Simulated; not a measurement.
Polarisability of neutral californium, [Rn] 5f10 7s2, at imaginary frequency. Method: scalar-relativistic Kohn-Sham, LB94 model potential, spin-polarised, spherical densities, finite nucleus; open shells are filled with parallel spins first (spin-orbit coupling, left out, can overturn this in heavy ions); Fermi nuclear charge, rms radius 5.84 fm (estimated from 0.836 A^(1/3) + 0.57 fm); computed with a radial shooting solver on a logarithmic mesh with Libxc functionals. Response by self-consistent Sternheimer equations with the Hartree and adiabatic LDA kernel, the relativistic mass of each level held fixed and spin-orbit coupling left out.

| w (hartree) | alpha1(iw) (bohr^3) |
|---|---|
| 0.00266 | 87.41 |
| 0.0143 | 86.83 |
| 0.0360 | 83.73 |
| 0.0697 | 75.22 |
| 0.118 | 60.42 |
| 0.186 | 43.17 |
| 0.280 | 28.53 |
| 0.413 | 18.41 |
| 0.605 | 12.00 |
| 0.892 | 7.885 |
| 1.35 | 5.031 |
| 2.12 | 2.941 |
| 3.59 | 1.468 |
| 6.94 | 0.5530 |
| 17.5 | 0.1219 |

Static values: alpha1 = 87.44 bohr^3 (12.96 angstrom^3; uncoupled 157.1). C6 = 1130, triple-dipole C9 = 68650 atomic units. One-pole (London) frequency 4 C6 / (3 alpha1^2) = 0.197 hartree, against 0.265 for minus the highest occupied eigenvalue. Recommended static value: 122 bohr^3 (Schwerdtfeger and Nagle, 2023 table).

The calculation behind this took 5 s on one thread (processor not recorded).
